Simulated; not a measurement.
Program: an electronic-structure code. Geometries: PBE0-D4/def2-TZVP. ΔE: electronic, gas phase. CCSD(T)/CBS adds triple-zeta CCSD(T) − MP2 to the extrapolated MP2 energy (def2 sets, frozen cores). This one scheme is used for every species. Functionals use def2-TZVPP. For Ga outer-core shells are correlated without core-valence functions, which leaves a few kJ/mol of doubt a bond. Scalar relativity is left out up to krypton. Each species was taken in one conformer, which may not be the lowest. Close contacts that the SMILES don't draw, and that count in the energies: Ga···O 2.20 Å in `O[Si](O)(O)[O][GaH2]`.

Consider the ligand exchange at the Si–O bond: `O[Si](O)(O)[O][GaH2]` + CH₃OH → `CO[Si](O)(O)O` + `[OH][GaH2]`.

Problem. Is it downhill or uphill in electronic energy at CCSD(T)/CBS, and by how much? (Best estimate.)

Solution. The program gave: Uphill: ΔE = +34.5 kJ/mol.

Problem. What do these levels give: PBE-QIDH, r2SCAN, BHLYP, LC-ωPBE, HF/def2-SVP, MP2/def2-TZVPP? (Best estimate.)

Solution. Computed: PBE-QIDH 37.9, r2SCAN 34.0, BHLYP 29.0, LC-ωPBE 34.1, HF/def2-SVP 40.9, MP2/def2-TZVPP 36.2 kJ/mol.

Largest T1 diagnostic among the species: 0.015.

The D4 term adds +3.6 kJ/mol with B3LYP and +1.8 kJ/mol with PBE0; it sums over pairs of atoms, weighted by their polarisabilities, and B3LYP, whose exchange is more repulsive, gets the larger term. At CCSD(T), def2-SVP lies +11.4 kJ/mol from the extrapolated value and def2-TZVPP +2.8 kJ/mol. From PBE to PBE0 (25 % exact exchange), in def2-TZVPP and without D4, ΔE moves by +5.3 kJ/mol.

B3LYP here is the variant with VWN-RPA as its local correlation; programs differ in this.

Wall-clock times of runs on species here (5 to 12 atoms): LC-wPBE/def2-TZVPP single point (3 runs), 1.6 to 6 s each on 2 to 4 threads, plus one NVIDIA H100 GPU for one of the runs; PBE0-D4/def2-TZVP vibrational analysis (4 runs), 29 s to 3.2 min each on 2 to 4 threads, plus one NVIDIA H100 GPU for one of the runs. They ran on AMD EPYC 7R13 or Arm Neoverse V2 (where recorded). Some hosts and some GPUs were shared with other jobs. The program was a development build.
